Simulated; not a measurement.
Consider the substitution at a C–Si bond: `C[Si](N)(Cl)Cl` + `CC(C)(C)O` → `COC(C)(C)C` + `N[SiH](Cl)Cl`.

Calculated with an electronic-structure code (gas phase, PBE0-D4/def2-TZVP geometries, no zero-point term in ΔE). CCSD(T)/CBS is the MP2 limit (def2-TZVPP, def2-QZVPP) plus CCSD(T) − MP2 in def2-TZVPP, frozen cores. Functionals use def2-TZVPP. B3LYP here is the variant with VWN-RPA as its local correlation; programs differ in this. One conformer a species, not always the lowest.

`C[Si](N)(Cl)Cl`:

Z-matrix (Å, degrees):
```
C
Si 1 1.845
H 1 1.091 2 110.4
H 1 1.093 2 110.3 3 -119.4
H 1 1.092 2 110.1 3 120.6
N 2 1.698 1 111.6 3 179.5
Cl 2 2.049 1 111.5 3 -61.9
Cl 2 2.066 1 107.5 3 54.3
H 6 1.008 2 119.7 1 -54.0
H 6 1.008 2 119.6 1 162.4
```

`CC(C)(C)O`:

Cartesian coordinates in Å:
```
C -0.679 0.245 -1.247
C -0.109 0.144 0.162
C -0.528 -1.158 0.819
C 1.408 0.273 0.139
O -0.666 1.171 0.980
H -1.769 0.184 -1.217
H -0.400 1.196 -1.710
H -0.303 -0.558 -1.885
H -1.617 -1.226 0.861
H -0.143 -1.205 1.840
H -0.145 -2.014 0.261
H 1.865 -0.529 -0.446
H 1.805 0.232 1.155
H 1.709 1.225 -0.310
H -0.426 2.020 0.598
```

`COC(C)(C)C`:

Cartesian coordinates in Å:
```
C 0.343 0.055 2.080
O 0.757 -0.533 0.878
C 0.082 -0.130 -0.314
C -1.398 -0.490 -0.253
C 0.769 -0.933 -1.405
C 0.264 1.362 -0.569
H 0.961 -0.380 2.866
H -0.707 -0.156 2.315
H 0.491 1.142 2.091
H -1.520 -1.547 -0.009
H -1.933 0.104 0.491
H -1.870 -0.304 -1.220
H 0.662 -2.001 -1.209
H 0.335 -0.711 -2.382
H 1.834 -0.695 -1.432
H -0.136 1.626 -1.551
H 1.324 1.622 -0.548
H -0.260 1.970 0.171
```

`N[SiH](Cl)Cl`:

Cartesian coordinates in Å:
```
N -0.426 0.357 -0.964
Si 0.372 -0.073 0.465
Cl -0.392 1.082 1.964
Cl 0.137 -2.033 1.038
H -1.422 0.503 -0.971
H -0.090 0.018 -1.852
H 1.821 0.146 0.320
```

```json
{"level": "ωB97X-V", "ΔE (eV)": "1.05"}
{"level": "PBE", "ΔE (eV)": "1.08"}
{"level": "revPBE", "ΔE (eV)": "1.10"}
{"level": "B3LYP", "ΔE (eV)": "1.04"}
{"level": "r2SCANh", "ΔE (eV)": "1.12"}
{"level": "LC-ωPBE", "ΔE (eV)": "1.12"}
{"level": "MP2/def2-TZVPP", "ΔE (eV)": "1.13"}
{"level": "MP2/CBS(def2)", "ΔE (eV)": "1.17"}
```

(1) What does CCSD(T)/CBS give? (Estimate.)

Largest T1 diagnostic among the species: 0.010.

Results:

(1) The calculation gave: +1.11 eV. The listed levels differ from it by -0.06, -0.03, -0.01, -0.07, 0.01, 0.01, 0.02, 0.06 eV.

In def2-TZVPP, CCSD(T) changes the Hartree–Fock value by +0.06 eV (the triples alone add −0.00 eV) and MP2 changes it by +0.12 eV. At CCSD(T), def2-SVP lies −0.18 eV from the extrapolated value and def2-TZVPP −0.04 eV.

CCSD(T)/CBS has its own doubt, a few kJ/mol and more with outer-core shells, so smaller differences from it don't rank the levels.

Wall times of runs on species here (7 to 18 atoms): CCSD(T)/def2-SVP single point (4 runs), 1.7 to 12 s each on 2 to 4 threads, plus one NVIDIA H100 GPU for one of the runs; LC-wPBE/def2-TZVPP single point (3 runs), 3.2 to 4.4 s each on 2 to 4 threads, plus one NVIDIA H100 GPU for one of the runs; PBE0-D4/def2-TZVP relaxation (4 runs), 8.6 to 35 s each on 2 to 4 threads, plus one NVIDIA H100 GPU for one of the runs; PBE0-D4/def2-TZVP vibrational analysis (2 runs), 90 s to 2.9 min each on 2 to 4 threads. They ran on AMD EPYC 7R13 or Arm Neoverse V1. The hosts and some GPUs were shared, so the times are rough. The program was a development build.
